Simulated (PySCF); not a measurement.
Intended: silver atom (Ag), doublet (core potentials on Ag), PySCF with HF/def2-TZVP.

Here is a job for PySCF.
```python
from pyscf import gto, scf

mol = gto.Mole()
mol.atom = '''
    Ag    0.000000    0.000000    0.000000
'''
mol.basis = 'def2-tzvp'
mol.ecp = {'Ag': 'def2-tzvp'}
mol.charge = 0
mol.spin = 1
mol.verbose = 4
mol.build()

mf = scf.RHF(mol)
mf.kernel()
```

The log (banner, timings and long lists left out):

```
PySCF version 2.14.0

[INPUT] verbose = 4
[INPUT] num. atoms = 1
[INPUT] num. electrons = 19
[INPUT] charge = 0
[INPUT] spin (= nelec alpha-beta = 2S) = 1
[INPUT] symmetry False subgroup None
[INPUT] Mole.unit = angstrom
[INPUT] Symbol           X                Y                Z      unit          X                Y                Z       unit  Magmom
[INPUT]  1 Ag     0.000000000000   0.000000000000   0.000000000000 AA    0.000000000000   0.000000000000   0.000000000000 Bohr   0.0

nuclear repulsion = 0
number of shells = 14
number of NR pGTOs = 65
number of NR cGTOs = 40
basis = def2-tzvp
ecp = {'Ag': 'def2-tzvp'}

******** <class 'pyscf.scf.rohf.ROHF'> ********
method = ROHF
initial guess = minao
damping factor = 0
level_shift factor = 0
DIIS = <class 'pyscf.scf.diis.CDIIS'>
diis_start_cycle = 1
diis_space = 8
diis_damp = 0
SCF conv_tol = 1e-09
SCF conv_tol_grad = None
SCF max_cycles = 50
direct_scf = True
direct_scf_tol = 1e-13
num. doubly occ = 9  num. singly occ = 1
Set gradient conv threshold to 3.16228e-05
init E= -134.791806677471
  HOMO = -0.646379110307068  LUMO = -0.318421934842366  gap/eV = 8.92417
cycle= 1 E= -145.4109069636  delta_E= -10.6  |g|= 2.25  |ddm|= 3.48
  HOMO = -0.0123849985577533  LUMO = 0.0863580820821977  gap/eV = 2.68694
cycle= 2 E= -145.576890294691  delta_E= -0.166  |g|= 2.04  |ddm|= 2.34
  HOMO = -0.105199051561348  LUMO = 0.0645495250801784  gap/eV = 4.61909
cycle= 3 E= -146.115992352462  delta_E= -0.539  |g|= 0.0524  |ddm|= 0.92
  HOMO = -0.105334189267627  LUMO = 0.065897062327441  gap/eV = 4.65944
cycle= 4 E= -146.116382901656  delta_E= -0.000391  |g|= 0.00176  |ddm|= 0.0403
  HOMO = -0.105132792906835  LUMO = 0.0658531511190029  gap/eV = 4.65276
cycle= 5 E= -146.116385517346  delta_E= -2.62e-06  |g|= 0.000369  |ddm|= 0.00758
  HOMO = -0.105317879199833  LUMO = 0.065747399163231  gap/eV = 4.65492
cycle= 6 E= -146.11638569621  delta_E= -1.79e-07  |g|= 8.5e-05  |ddm|= 0.00244
  HOMO = -0.105329650209009  LUMO = 0.0657367740850655  gap/eV = 4.65495
cycle= 7 E= -146.116385699537  delta_E= -3.33e-09  |g|= 4.24e-06  |ddm|= 0.000392
  HOMO = -0.105327634481678  LUMO = 0.0657378857745074  gap/eV = 4.65493
cycle= 8 E= -146.116385699548  delta_E= -1.12e-11  |g|= 1.56e-07  |ddm|= 2.06e-05
  HOMO = -0.105327721706224  LUMO = 0.0657378450887349  gap/eV = 4.65493
Extra cycle  E= -146.116385699548  delta_E=    0  |g|= 1.14e-07  |ddm|= 5.3e-07
converged SCF energy = -146.116385699548
```

Diagnose this run.

A restricted method was typed for an open shell. The run ends without an error, but with the result of another method (restricted open-shell): -146.11639 Eh against -146.11696 Eh for the correct input (0.359 kcal/mol). Mend: use the unrestricted one.
```diff
-mf = scf.RHF(mol)
+mf = scf.UHF(mol)
 mf.kernel()
```
